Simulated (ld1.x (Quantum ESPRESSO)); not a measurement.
Transferability test, PAW potential for copper

* Element: copper
* Generator: ld1.x (Quantum ESPRESSO) 7.5
* Type: PAW
* Functional: PBE
* Relativity: scalar-relativistic
* Frozen core: [Ne]
* Valence charge: 19
* Reference configuration: 3s2 3p6 3d10 4s0 4p0 (charge +1)
* Partial waves: 3s (bound): rcut 0.95, rcutus 1.15 bohr; 4s (bound, empty): rcut 0.95, rcutus 1.15 bohr; 3p (bound): rcut 1.05, rcutus 1.15 bohr; 4p (bound, empty): rcut 1.05, rcutus 1.15 bohr; 3d (bound): rcut 1.40, rcutus 1.80 bohr; 3d channel at 0.55 Ry: rcut 1.40, rcutus 1.80 bohr
* Local potential: all-electron potential smoothed inside 1.75 bohr (lloc = -1)
* Core correction: Bessel-smoothed model core inside 1.15 bohr
* Augmentation charge: PSQ, inside the norm-conserving radii

Energies are relative to the spin-unpolarised reference configuration 3s2 3p6 3d10 4s0 4p0; without spin polarisation the order of configurations can differ from experiment. Not all tests gave a result: 3 of 7 tests not solved or not reliable. Left out of the table: 3s2 3p6 3d9 4s0 4p0 (solver errors, printed error -4192 eV); 3s2 3p6 3d8 4s0 4p0 (solver errors, printed error -3742 eV); 3s2 3p6 3d7 4s0 4p0 (solver errors, printed error -3129 eV).

```json
{"valence configuration": "3s2 3p6 3d10 4s1 4p0", "charge": "0", "ΔE all-electron (eV)": "-8.148", "error AE − PS (meV)": "-1.3"}
{"valence configuration": "3s2 3p6 3d9 4s2 4p0", "charge": "0", "ΔE all-electron (eV)": "-6.178", "error AE − PS (meV)": "-18"}
{"valence configuration": "3s2 3p6 3d9 4s1 4p0", "charge": "+1", "ΔE all-electron (eV)": "3.430", "error AE − PS (meV)": "-12"}
{"valence configuration": "3s1 3p6 3d10 4s1 4p0", "charge": "+1", "ΔE all-electron (eV)": "114.085", "error AE − PS (meV)": "-56"}
```

Cost: the run behind this took 2.5 s of wall time on one thread (processor not recorded).
